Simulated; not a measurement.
Saddle point of CH10FNSi2Zn, closed shell (CH₉NSi₂Zn ([CH3][Zn][N]([SiH3])[SiH3]) + HF → ZnSi₂NH₆F ([F][Zn][N]([SiH3])[SiH3]) + CH₄; bonds formed: Zn1–F7, C2–H6; bonds broken: Zn1–C2, H6–F7), PBE0-D4/def2-TZVP structure:

```xyz
16
angstrom
Zn 0.4905 -0.6478 0.3201
C 1.1871 -2.4490 -0.5256
N -0.4706 0.9055 0.1180
Si -1.1956 1.1948 -1.4147
Si -0.6030 1.9931 1.4500
H 1.4867 -2.0769 0.7885
F 1.5562 -1.4905 1.8230
H 1.6850 -2.0203 -1.3989
H 1.8038 -3.3046 -0.2264
H 0.2231 -2.8708 -0.8190
H -0.8759 0.0467 -2.3141
H -0.6870 2.4400 -2.0571
H -2.6787 1.3147 -1.3270
H -0.0178 3.3272 1.1321
H -2.0260 2.2169 1.8346
H 0.1223 1.4211 2.6164
```

Energies are electronic, without zero-point energy. Barriers and step energies count from the start structure reached by relaxing down the imaginary mode; all methods use the PBE0-D4 structures, on which another method's saddle can fall below an end. Computed with an electronic-structure code (basis: def2-TZVPP, with def2-QZVPP for the basis limit); correlated methods freeze the cores. The 3s and 3p shells of Cu and Zn are frozen; filled d shells are correlated. B3LYP uses VWN-RPA correlation. Extrapolation: Hartree–Fock as exp(−7.88 √X), correlation as X^−2.97.

| method | barrier (kcal/mol) | step energy (kcal/mol) |
| --- | --- | --- |
| SPW92 | 6.98 | -13.45 |
| PBE-D4 | 12.40 | -16.64 |
| BLYP-D4 | 15.00 | -19.35 |
| r2SCAN-D4 | 12.71 | -18.24 |
| B97M-V | 16.45 | -19.79 |
| PBE0-D4 | 14.18 | -16.80 |
| B3LYP-D4 | 16.02 | -19.18 |
| r2SCAN0-D4 | 14.20 | -17.86 |
| BHLYP-D4 | ? | -20.17 |
| CAM-B3LYP-D4 | ? | -19.40 |
| wB97X-V | 15.53 | -19.05 |
| wB97M-V | 16.17 | -17.24 |
| B2PLYP | 16.47 | -18.68 |
| PBE-QIDH | 15.47 | -17.04 |
| RPA on PBE | 17.16 | -17.70 |
| HF | 23.07 | -23.77 |
| MP2 | ? | -16.26 |
| CCSD | 18.21 | -18.22 |
| CCSD(T) | 16.83 | -17.41 |

(1) Fill in the withheld barriers. (To be estimated.)

The T1 diagnostic stays at or below 0.015.

## Answers

(1) Computed: MP2 17.21; CAM-B3LYP-D4 15.32; BHLYP-D4 17.75 kcal/mol. Each is the energy of the saddle less that of the start structure, by the same method.

For comparison, the barrier by CCSD(T) at an estimated basis limit (MP2 extrapolated from triple and quadruple zeta, plus CCSD(T) − MP2 in triple zeta) is 16.28 kcal/mol.

Labels in which every atom is bracketed show which atoms are joined, not bond orders.

For scale, one of the runs: CCSD(T)/def2-TZVPP, 381 basis functions, launched by `dft run in.yaml --threads 4 --pin off --events-out ev --progress --plain --max-ram 46080MiB --backend cuda --devices 0, --max-vram 37GiB`. Hardware: 4 CPU threads of an AMD EPYC 7R13 and a share of one NVIDIA H100, shared host. Wall time 13 s; peak host memory 0.92 GiB.
